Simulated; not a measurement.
The nuclear charge of the californium ion Cf2+ is varied continuously with 96 electrons held in [Rn] 5f10. Calculated with a radial shooting solver on a logarithmic mesh with Libxc functionals: scalar-relativistic Kohn-Sham, LDA (Slater exchange, Perdew-Wang correlation), spin-polarised, spherical densities, finite nucleus; open shells are filled with parallel spins first (spin-orbit coupling, left out, can overturn this in heavy ions); Fermi nuclear charge, rms radius 5.84 fm (estimated from 0.836 A^(1/3) + 0.57 fm). By the Hellmann-Feynman theorem dE/dZ = E(electron-nucleus)/Z, the electronic potential at the nucleus (averaged over a nucleus of fixed radius). The scalar-relativistic energy here is not variational (the density holds large components alone), so the two differ by a part that grows with Z.

| Z | E (hartree) | E(electron-nucleus)/Z (hartree) | HOMO | e(HOMO) (eV) | <r> HOMO (bohr) |
|---|---|---|---|---|---|
| 97.5 | -32462.3339 | -851.723 | 5f | -10.657 | 1.266 |
| 97.75 | -32678.8925 | -855.578 | 5f | -13.943 | 1.229 |
| 98 | -32896.4500 | -859.442 | 5f | -17.417 | 1.197 |
| 98.25 | -33115.0096 | -863.318 | 5f | -21.062 | 1.169 |
| 98.5 | -33334.5745 | -867.206 | 5f | -24.863 | 1.144 |
| 98.75 | -33555.1480 | -871.106 | 5f | -28.810 | 1.121 |
| 99 | -33776.7337 | -875.019 | 5f | -32.895 | 1.100 |

The central difference of E at Z = 98 is -872.234 hartree, to compare with the third column; the second derivative is -16 hartree.

Run times: 7 timed runs behind this took 0.32 to 0.36 s of wall time each (median 0.33 s), on one thread (processor not recorded).
